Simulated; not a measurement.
Geometry (Å), basis def2-TZVPD:
```xyz
10

C     -0.82881    -0.85322     0.09334
C     -0.92924     0.62461    -0.23544
C      0.34002     0.13822     0.40951
N      1.51630     0.19488    -0.33551
H     -0.64569    -1.52977    -0.73415
H     -1.46791    -1.24047     0.88781
H     -1.63578     1.22446     0.33363
H     -0.82635     0.90803    -1.27730
H      0.33128     0.35172     1.50536
H      2.13854    -0.53581     0.02874
```

Output of a run of the program:

```
WARN dft: RAYON_NUM_THREADS=4 ignored (pool sized by the plan → 4); use --threads N
Functional definition: B3LYP
integrals: 0.09 GiB planned
1007 factors; their error is unknown
mean field: 1.01 GiB planned
mean field evaluation 1: about -4692.3895 eV, gradient 5.2e1 eV
mean field evaluation 2: about -4606.3991 eV, gradient 1.5e2 eV
mean field evaluation 4: about -4698.4664 eV, gradient 1.0e1 eV
mean field evaluation 8: about -4698.7595 eV, gradient 9.5e-2 eV
mean field evaluation 16: about -4698.7326 eV, gradient 5.6e-4 eV
mean field -4698.73256057 eV, -172.6752366856 hartree, gradient 8.1e-5 eV, S^2 0.000000; 0 other end points of the search recorded, 0 dependent functions left out
the calculation of the forces begins
reference -4698.73284440 eV, -172.6752471161 hartree; 16, 16 occupied and 186, 186 virtual orbitals, 1007 factors
Total energy: -4698.73284440 eV, -172.6752471161 hartree
Atom 0 at    -0.828807    -0.853219     0.093339 Å, force     0.044627     0.027585    -0.067026 eV/Å
Atom 1 at    -0.929244     0.624606    -0.235437 Å, force    -0.010951     0.010291    -0.000095 eV/Å
Atom 2 at     0.340019     0.138222     0.409506 Å, force    -0.344339     0.047498     0.117346 eV/Å
Atom 3 at     1.516299     0.194883    -0.335508 Å, force     0.163766    -0.166674     0.087362 eV/Å
Atom 4 at    -0.645690    -1.529774    -0.734147 Å, force    -0.015806    -0.016445     0.007938 eV/Å
Atom 5 at    -1.467906    -1.240465     0.887812 Å, force     0.052236    -0.011660     0.022972 eV/Å
Atom 6 at    -1.635776     1.224459     0.333630 Å, force     0.012007     0.006232    -0.013085 eV/Å
Atom 7 at    -0.826353     0.908032    -1.277295 Å, force    -0.018166     0.022995     0.002339 eV/Å
Atom 8 at     0.331281     0.351722     1.505362 Å, force     0.077360    -0.001198    -0.078727 eV/Å
Atom 9 at     2.138544    -0.535814     0.028744 Å, force     0.039264     0.081375    -0.079024 eV/Å
Dipole moment:    -0.767147    -0.184554     0.329590 e Å
```

Task: Write an input that produces this run.

Result: One answer among several that fit: 
Input:
```yaml
crystal:
  periodic: [false, false, false]
  atoms:
    - {symbol: C, position_ang: [-0.82880747, -0.85321887, 0.09333913]}
    - {symbol: C, position_ang: [-0.92924405, 0.62460597, -0.23543664]}
    - {symbol: C, position_ang: [0.34001918, 0.13822213, 0.40950566]}
    - {symbol: N, position_ang: [1.51629915, 0.19488341, -0.33550768]}
    - {symbol: H, position_ang: [-0.64568999, -1.52977438, -0.73414714]}
    - {symbol: H, position_ang: [-1.46790648, -1.24046512, 0.88781194]}
    - {symbol: H, position_ang: [-1.63577576, 1.22445929, 0.33362985]}
    - {symbol: H, position_ang: [-0.82635303, 0.90803235, -1.27729542]}
    - {symbol: H, position_ang: [0.33128085, 0.35172249, 1.50536208]}
    - {symbol: H, position_ang: [2.13854425, -0.53581382, 0.02874361]}
basis:
  gaussian:
    orbitals: def2-TZVPD
hamiltonian:
  xc: {name: B3LYP}
total_charge: -1
output: {forces: true}
```
